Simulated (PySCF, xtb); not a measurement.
Ga(F)3(NH3) (F3GaH3N), SMILES N.[F][Ga]([F])[F] (of its parts, which are bonded in the computed structure), neutral, multiplicity 1.

Harmonic wavenumbers (cm⁻¹) from GFN2-xTB (xtb) at its own minimum, in rising order: 50, 88, 89, 123, 123, 166, 315, 425, 486, 486, 517, 517, 1216, 1445, 1445, 3333, 3340, 3342.

What does PySCF with r2SCAN-D4/def2-SVP give at its own minimum? (An estimate is asked for; the answer gives what the named calculation found.)

109, 109, 135, 182, 182, 217, 416, 637, 637, 650, 731, 731, 1193, 1618, 1618, 3457, 3594, 3594. Paired by order, the mean absolute difference is 130 cm⁻¹ and the zero-point energies are 25.0 and 28.3 kcal/mol.
